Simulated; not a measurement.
Reactions of `C#C[SiH2]S[SiH3]`.

Calculated with an electronic-structure code (gas phase, PBE0-D4/def2-TZVP geometries, no zero-point term in ΔE). CBS: MP2 limit from def2 TZ/QZ plus the TZ coupled-cluster correction, frozen cores. This one scheme is used for every species. DFT in def2-TZVPP. Elements past krypton have def2 core potentials. For Br, In, Sn outer-core shells are correlated without core-valence functions, which leaves a few kJ/mol of doubt a bond. Scalar relativity is left out up to krypton. Each species was taken in one conformer, which may not be the lowest. Close contacts that the SMILES don't draw, and that count in the energies: O···B 1.68 Å in `BCO`.

```
                                                                            reaction  r2SCAN-D4 (kcal/mol)  CCSD(T)/CBS(def2) (kcal/mol)
           `C#C[SiH2]S[SiH3]` + `NC(F)[SiH3]` → `NC(F)([SiH3])[SiH3]` + `C#C[SiH2]S`                  20.2                          20.3
            `C#C[SiH2]S[SiH3]` + `[OH][Sn][Cl]` → `[SiH3][O][Sn][Cl]` + `C#C[SiH2]S`                  -9.7                         -11.1
                                `C#C[SiH2]S[SiH3]` + HCl → `[SiH3]S[SiH2]Cl` + `C#C`                 -14.3                         -14.4
                             `C#C[SiH2]S[SiH3]` + `C#C` → `C#C[SiH2]C#C` + `[SiH3]S`                   7.2                           7.4
                              `C#C[SiH2]S[SiH3]` + CH₃OH → `C#C[SiH2]CO` + `[SiH3]S`                  18.6                          19.1
`C#C[SiH2]S[SiH3]` + `[OH][In]([SH])[Br]` → `[SiH3][O][In]([SH])[Br]` + `C#C[SiH2]S`                  -7.1                          -8.7
                   `C#C[SiH2]S[SiH3]` + `B[SiH2]N` → `B[SiH2]N[SiH3]` + `C#C[SiH2]S`                   3.6                           2.7
                             `C#C[SiH2]S[SiH3]` + `BCO` → `OCB[SiH3]` + `C#C[SiH2]S`                  20.2                          20.0
               `C#C[SiH2]S[SiH3]` + `O[SiH](F)F` → `F[SiH](F)O[SiH3]` + `C#C[SiH2]S`                  -8.0                          -9.0
                             `C#C[SiH2]S[SiH3]` + CH₃NH₂ → `C#C[SiH2]CN` + `[SiH3]S`                  18.0                          17.8
```

Largest T1 diagnostic: 0.017, for `[OH][Sn][Cl]`.

Wall-clock times of runs on species here (2 to 13 atoms): PBE0-D4/def2-TZVPP single point (23 runs), 0.2 to 8.5 s each on 2 to 4 threads; r2SCAN-D4/def2-TZVPP single point (23 runs), 0.6 to 11 s each on 2 to 4 threads; PBE0-D4/def2-TZVP relaxation (23 runs), 0.65 to 64 s each on 2 to 4 threads, plus one NVIDIA H100 GPU for 2 of the runs; CCSD(T)/def2-TZVPP single point (23 runs), 0.25 s to 8.7 min each on 2 to 4 threads, plus one NVIDIA H100 GPU for 2 of the runs; PBE0-D4/def2-TZVP vibrational analysis (17 runs), 1.5 s to 4.6 min each on 2 to 4 threads. They ran on various AMD EPYC, Arm Neoverse and Intel Xeon processors (where recorded). Some hosts and some GPUs were shared, so the times are rough. The program was a development build.
